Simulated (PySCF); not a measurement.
F₃Te (SMILES F[Te+](F)F), charge +1, singlet, geometry from GFN2-xTB (core potentials on Te); M062X/def2-SVP, C-PCM(n-hexane) (PySCF).

Input for PySCF:
```python
from pyscf import gto, scf, dft, solvent

mol = gto.M(
    atom='''
Te   -0.065682    0.124018    0.330166
F    -1.180956   -1.063088   -0.586374
F     0.108477    1.207483   -1.182736
F     1.451977   -0.860943   -0.138515
''',
    basis='def2-svp',
    ecp={'Te': 'def2-svp'},
    charge=1,
    spin=0,
    verbose=4,
)

mf = dft.RKS(mol)
mf.xc = 'm062x'
mf = mf.PCM()
mf.with_solvent.method = 'C-PCM'
mf.with_solvent.eps = 1.8819
mf.kernel()
```

Q: Write the output that PySCF gives for this input, abridged.

A: 
```
PySCF version 2.14.0

[INPUT] verbose = 4
[INPUT] num. atoms = 4
[INPUT] num. electrons = 50
[INPUT] charge = 1
[INPUT] spin (= nelec alpha-beta = 2S) = 0
[INPUT] symmetry False subgroup None
[INPUT] Mole.unit = angstrom
[INPUT] Symbol           X                Y                Z      unit          X                Y                Z       unit  Magmom
[INPUT]  1 Te    -0.065682000000   0.124018000000   0.330166000000 AA   -0.124120991314   0.234360054516   0.623923315643 Bohr   0.0
[INPUT]  2 F     -1.180956000000  -1.063088000000  -0.586374000000 AA   -2.231683405162  -2.008945166312  -1.108086266566 Bohr   0.0
[INPUT]  3 F      0.108477000000   1.207483000000  -1.182736000000 AA    0.204991820814   2.281812170068  -2.235047117664 Bohr   0.0
[INPUT]  4 F      1.451977000000  -0.860943000000  -0.138515000000 AA    2.743838869168  -1.626946478861  -0.261755414144 Bohr   0.0

nuclear repulsion = 231.482535934852
number of shells = 28
number of NR pGTOs = 133
number of NR cGTOs = 68
basis = def2-svp
ecp = {'Te': 'def2-svp'}

******** <class 'pyscf.solvent._attach_solvent.PCMRKS'> ********
method = PCMRKS
initial guess = minao
damping factor = 0
level_shift factor = 0
DIIS = <class 'pyscf.scf.diis.CDIIS'>
diis_start_cycle = 1
diis_space = 8
diis_damp = 0
SCF conv_tol = 1e-09
SCF conv_tol_grad = None
SCF max_cycles = 50
direct_scf = True
direct_scf_tol = 1e-13
XC library pyscf.dft.libxc version 7.1.2
    S. Lehtola, C. Steigemann, M. J. T. Oliveira, and M. A. L. Marques,  SoftwareX 7, 1–5 (2018)
XC functionals = m062x
    Y. Zhao and D. G. Truhlar,  Theor. Chem. Acc. 120, 215 (2008)
    Y. Zhao and D. G. Truhlar,  Theor. Chem. Acc. 120, 215 (2008)
radial grids:
    Treutler-Ahlrichs [JCP 102, 346 (1995); DOI:10.1063/1.469408] (M4) radial grids

becke partition: Becke, JCP 88, 2547 (1988); DOI:10.1063/1.454033
pruning grids: <function nwchem_prune>
grids dens level: 3
symmetrized grids: False
atomic radii adjust function: <function treutler_atomic_radii_adjust>
small_rho_cutoff = 0
******** <class 'pyscf.solvent.pcm.PCM'> (In testing) ********

WARN: PCM is an experimental feature. It is still in testing.
Features and APIs may be changed in the future.

lebedev_order = 29 (302 grids per sphere)
eps = 1.8819
frozen = False
Set gradient conv threshold to 3.16228e-05
Initial guess from minao.
tot grids = 64744
PCM E_diel = -0.129895266147383
Solvent Energy = -0.129895266147383
init E= -539.37356814797
  HOMO = -0.859330481374489  LUMO = -0.655023601521236  gap/eV = 5.55947
PCM E_diel = -0.0449967498736329
Solvent Energy = -0.0449967498736329
cycle= 1 E= -566.200820285339  delta_E= -26.8  |g|= 1.95  |ddm|= 7.48
  HOMO = -0.511726156678101  LUMO = -0.117943774700007  gap/eV = 10.71536
PCM E_diel = -0.0705467072446475
Solvent Energy = -0.0705467072446475
cycle= 2 E= -566.564330966614  delta_E= -0.364  |g|= 1.24  |ddm|=  3.7
  HOMO = -0.589583012391254  LUMO = -0.215674978481895  gap/eV = 10.17456
PCM E_diel = -0.0537789150212877
Solvent Energy = -0.0537789150212877
cycle= 3 E= -566.781440560618  delta_E= -0.217  |g|= 0.438  |ddm|=  1.3
  HOMO = -0.637830313813037  LUMO = -0.234109125192923  gap/eV = 10.98581
PCM E_diel = -0.0576812077534871
Solvent Energy = -0.0576812077534871
cycle= 4 E= -566.81208623865  delta_E= -0.0306  |g|= 0.0697  |ddm|= 0.296
  HOMO = -0.635515114571987  LUMO = -0.231362909085425  gap/eV = 10.99754
PCM E_diel = -0.0571148879561613
Solvent Energy = -0.0571148879561613
cycle= 5 E= -566.81292433713  delta_E= -0.000838  |g|= 0.00424  |ddm|= 0.0549
  HOMO = -0.635370995495965  LUMO = -0.230922261447215  gap/eV = 11.00561
PCM E_diel = -0.0571451066717669
Solvent Energy = -0.0571451066717669
cycle= 6 E= -566.812930230841  delta_E= -5.89e-06  |g|= 0.000905  |ddm|= 0.00584
  HOMO = -0.635366553015754  LUMO = -0.230927124877953  gap/eV = 11.00536
PCM E_diel = -0.0571463167738807
Solvent Energy = -0.0571463167738807
cycle= 7 E= -566.812930450356  delta_E= -2.2e-07  |g|= 0.000279  |ddm|= 0.00119
  HOMO = -0.635395314398721  LUMO = -0.230949288807083  gap/eV = 11.00554
PCM E_diel = -0.0571451469011792
Solvent Energy = -0.0571451469011792
cycle= 8 E= -566.812930466681  delta_E= -1.63e-08  |g|= 0.000199  |ddm|= 0.000392
  HOMO = -0.635403456384555  LUMO = -0.230956903075886  gap/eV = 11.00555
PCM E_diel = -0.0571450704307896
Solvent Energy = -0.0571450704307896
cycle= 9 E= -566.812930474367  delta_E= -7.69e-09  |g|= 2.8e-05  |ddm|= 0.00016
  HOMO = -0.635404698547621  LUMO = -0.230954548713492  gap/eV = 11.00565
PCM E_diel = -0.0571454291152061
Solvent Energy = -0.0571454291152061
cycle= 10 E= -566.812930474763  delta_E= -3.96e-10  |g|= 3.84e-06  |ddm|= 5.4e-05
  HOMO = -0.635405307326756  LUMO = -0.230955198665982  gap/eV = 11.00565
PCM E_diel = -0.0571453840229174
Solvent Energy = -0.0571453840229174
Extra cycle  E= -566.812930474774  delta_E= -1.14e-11  |g|= 2.89e-06  |ddm|= 7.94e-06
converged SCF energy = -566.812930474774
```
